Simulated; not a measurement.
A set of 12 reactions (substitution), with CCSD(T)/CBS values in kJ/mol:

```csv
reaction,ΔE
`C=C(F)SC` + H–F → `C=C(F)F` + CH₃SH,35.4
`CCCBO` + `NCBO` → `COBCN` + `CCBO`,73.4
`C[SiH2]OP` + `O[SiH](O)N[SiH2]F` → `CN([SiH2]F)[SiH](O)O` + `[SiH3]OP`,95.7
`C=C(O)SCF` + HI → `FCI` + `C=C(O)S`,18.6
`CBCC(O)=S` + `[CH3][Zr]([NH2])([OH])[OH]` → `C[O][Zr]([CH3])([NH2])[OH]` + `BCC(O)=S`,104.4
`C[Si](F)(F)C#N` + `[SH][GeH3]` → `N#C[S][GeH3]` + `C[SiH](F)F`,69.5
`C=C[SiH](C)S` + `B[Si](O)(O)F` → `B[Si](O)(F)OC` + `C=C[SiH2]S`,104.8
`CC(=N)[SeH]` + `NC[SiH2]N` → `CN[SiH2]CN` + `N=C[SeH]`,73.2
`NC(O)(F)F` + H–F → `OC(F)(F)F` + NH₃,9.5
`CCC(=O)CC(C)=O` + `[SiH3][TeH]` → `CC(=O)[Te][SiH3]` + `CCC(C)=O`,-11.1
`CC(C)(C)CS` + `[NH2][W]([OH])(=[S])=[S]` → `C[O][W]([NH2])(=[S])=[S]` + `CC(C)CS`,52.8
`C=C[CH2][Al]([Cl])[Cl]` + HBr → `C=CCBr` + `[Cl][AlH][Cl]`,55.1
```

Computed with an electronic-structure code on PBE0-D4/def2-TZVP structures; ΔE is electronic, products minus reactants. CBS: MP2 limit from def2 TZ/QZ plus the TZ coupled-cluster correction, frozen cores. This one scheme is used for every species. DFT in def2-TZVPP. B3LYP here is the variant with VWN-RPA as its local correlation; programs differ in this. def2 core potentials past Kr. For Br, Ge, I, Se, Te, W, Zr outer-core shells are correlated without core-valence functions, which leaves a few kJ/mol of doubt a bond. Scalar relativity is left out up to krypton. Each species was taken in one conformer, which may not be the lowest.

Question: Give the mean, mean absolute and largest difference (level minus CCSD(T)/CBS, kJ/mol) for: PBE-D4, r2SCAN-D4, B3LYP-D4, ωB97X-V, ωB97M-V, B2PLYP, r2SCAN, MP2/def2-TZVPP, SCS-MP2/def2-TZVPP, CCSD/def2-TZVPP, CCSD(T)/def2-TZVPP, HF/def2-QZVPP, MP2/def2-QZVPP, MP2/CBS(def2). (An estimate is asked.)

Answer: Computed: 
| level | mean | mean absolute | largest |
| --- | --- | --- | --- |
| PBE-D4 | -4.7 | 5.9 | -17.4 |
| r2SCAN-D4 | -2.2 | 6.0 | -14.8 |
| B3LYP-D4 | -7.0 | 7.2 | -13.5 |
| ωB97X-V | -3.8 | 6.9 | -18.3 |
| ωB97M-V | -1.0 | 4.6 | -15.7 |
| B2PLYP | -5.9 | 5.9 | -13.7 |
| r2SCAN | -2.8 | 6.2 | -16.5 |
| MP2/def2-TZVPP | 1.8 | 2.8 | 5.3 |
| SCS-MP2/def2-TZVPP | -3.3 | 3.7 | -7.6 |
| CCSD/def2-TZVPP | -2.5 | 5.4 | -13.8 |
| CCSD(T)/def2-TZVPP | -1.9 | 3.4 | -8.7 |
| HF/def2-QZVPP | -12.1 | 17.4 | -37.4 |
| MP2/def2-QZVPP | 2.8 | 4.3 | 8.6 |
| MP2/CBS(def2) | 3.7 | 5.7 | 12.2 |

The largest T1 diagnostic in the set is 0.022, for `[NH2][W]([OH])(=[S])=[S]` (customary mark 0.02).

CCSD(T)/CBS is a level of theory with its own doubt, and the functionals carry their triple-zeta basis error, so these figures describe this set and don't rank the functionals.

Wall times of runs on species here (2 to 18 atoms): PBE-D4/def2-TZVPP single point (47 runs), 0.2 to 24 s each on 2 to 8 threads, plus one NVIDIA H100 GPU for 7 of the runs; B97M-V/def2-TZVPP single point (32 runs), 0.45 to 19 s each on 2 to 8 threads, plus one NVIDIA H100 GPU for 3 of the runs; CCSD(T)/def2-QZVPP single point (7 runs), 0.75 to 18 s each on 2 to 4 threads, plus one NVIDIA H100 GPU for one of the runs; PBE0-D4/def2-TZVP vibrational analysis (31 runs), 1.2 s to 6.3 min each on 2 to 8 threads, plus one NVIDIA H100 GPU for 2 of the runs. They ran on various AMD EPYC, Arm Neoverse and Intel Xeon processors (where recorded). Some hosts and some GPUs were shared with other jobs. The program was a development build.
